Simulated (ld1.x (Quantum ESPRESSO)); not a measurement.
# Pseudopotential generation for Pu (Z = 94): TM semilocal, PBE, scalar-relativistic.

```json
{
  "Element": "plutonium",
  "Generator": "ld1.x (Quantum ESPRESSO) 7.5",
  "Type": "norm-conserving Troullier–Martins (semilocal form)",
  "Functional": "PBE",
  "Relativity": "scalar-relativistic",
  "Frozen core": "[Xe] 4f14 5d10 6s2",
  "Valence charge": "14",
  "Reference configuration": "5f6 6p6 6d0 7s2 7p0",
  "Partial waves": "7s (bound): rc 3.30 bohr; 6d (bound, empty): rc 2.40 bohr; 5f (bound): rc 1.05 bohr; 6p (bound): rc 2.90 bohr",
  "Local potential": "the p channel",
  "Core correction": "none"
}
```

All-electron outer shells of the reference configuration (PBE, scalar-relativistic, ld1.x):

| shell | level (eV) | outermost node (bohr) | outermost maximum (bohr) |
| --- | --- | --- | --- |
| 5d | -105.97 | 0.41 | 0.76 |
| 6s | -49.01 | 0.75 | 1.29 |
| 6p | -22.38 | 0.85 | 1.56 |
| 7s | -3.85 | 1.69 | 3.47 |
| 5f | -1.97 | 0.42 | 0.99 |
| 6d | -1.32 | 1.03 | 2.48 |
| 7p | -0.96 | 2.19 | 5.18 |

What the tests gave:

| Item | Value |
| --- | --- |
| Cutoffs needed | 160 Ry and 200 Ry (the cutoffs (Ry, on a coarse ladder) from which the occupation-weighted sum of valence levels, in a spherical-Bessel basis at the reference potential, stays within 10 and 1 mRy of its value at 400 Ry) |
| Ghost test | no extra level below or beside the all-electron valence levels (s, d, f, p tested); the semilocal form is local in each channel, so this says nothing of the separable form that plane-wave codes build from it (spherical-Bessel basis up to 400 Ry, 20 bohr box) |
| Configuration tests | 1 of 7 tests not solved or not reliable; not counted: 5f6 6p6 6d0 7s0 7p1 (solver errors, printed error -2.0 eV) |

Generation and tests took about 3.4 s on one core of a shared server CPU.
